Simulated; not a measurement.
The input (input.yaml):

```yaml
crystal:
  periodic: [false, false, false]
  atoms:
    - { symbol: Ge, position_ang: [0.297786, 0.311453, -0.018614] }
    - { symbol: Ge, position_ang: [-0.232579, 0.186347, 2.90059] }
    - { symbol: H, position_ang: [-1.640814, -0.331529, 2.511688] }
    - { symbol: H, position_ang: [0.486954, -0.958445, 3.67229] }
    - { symbol: H, position_ang: [-0.448958, 1.384918, 3.877137] }
    - { symbol: Cl, position_ang: [1.254665, 0.488695, -1.983658] }
    - { symbol: Cl, position_ang: [-1.588231, 1.349955, -0.305692] }
    - { symbol: Cl, position_ang: [0.233711, -1.870042, 0.15508] }
    - { symbol: O, position_ang: [1.660649, 1.403468, 0.839853] }
    - { symbol: H, position_ang: [2.599135, 1.295563, 0.548591] }
    - { symbol: H, position_ang: [1.141282, 0.926418, 1.837334] }
basis:
  gaussian: { orbitals: def2-SVP }
hamiltonian:
  xc: pbe
md:
  timestep: 0.5
  n_steps: 200
  ensemble: nve
  temperature: 300.0
  initial_velocities: maxwell_boltzmann
  seed: 7039
```

Run as:

```bash
$ dft run input.yaml --threads 4 --pin off --max-ram 5120MiB --backend cpu --events-out ev --progress --plain --runs-dir out
```

Hardware: 4 threads of AMD EPYC 9R45 96-Core Processor (Zen 5) (shared host).

Q: Roughly how long does this run take, and how much memory?

A: 2.4 min, with a peak of 0.29 GiB, for 201 ionic steps.
